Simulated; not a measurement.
The numbers below are computed, except where a source is named.
Species: Md XVIII. Configuration: [Hg] 5f4. Code: a radial shooting solver on a logarithmic mesh with Libxc functionals. Model: scalar-relativistic Kohn-Sham, BLYP, spin-polarised, spherical densities, finite nucleus; open shells are filled with parallel spins first (spin-orbit coupling, left out, can overturn this in heavy ions); Fermi nuclear charge, rms radius 5.89 fm (estimated from 0.836 A^(1/3) + 0.57 fm).

Normalised radial functions P(r) = r R(r), r in bohr:

r	5f up
0.0007593	0.0000
0.001005	0.0000
0.001329	0.0000
0.001773	0.0000
0.002346	0.0000
0.003104	0.0000
0.00414	0.0000
0.005477	0.0000
0.007247	0.0001
0.009589	0.0003
0.01279	0.0008
0.01692	0.0021
0.02239	0.0054
0.02963	0.0135
0.03951	0.0332
0.05228	0.0747
0.06917	0.1552
0.09153	0.2911
0.1221	0.4841
0.1615	0.6634
0.2137	0.7032
0.285	0.4438
0.3771	-0.1262
0.499	-0.8019
0.6603	-1.2252
0.8806	-1.1588
1.165	-0.7306
1.542	-0.2906
2.04	-0.0648
2.721	-0.0061
3.6	-0.0002

5f up: eigenvalue -327.97 eV, 1 radial node at r = 0.358 bohr, <r> = 0.807 bohr, 90 % of the charge inside 1.18 bohr.

The calculation behind this needed 0.34 s (wall time) on one thread (processor not recorded).
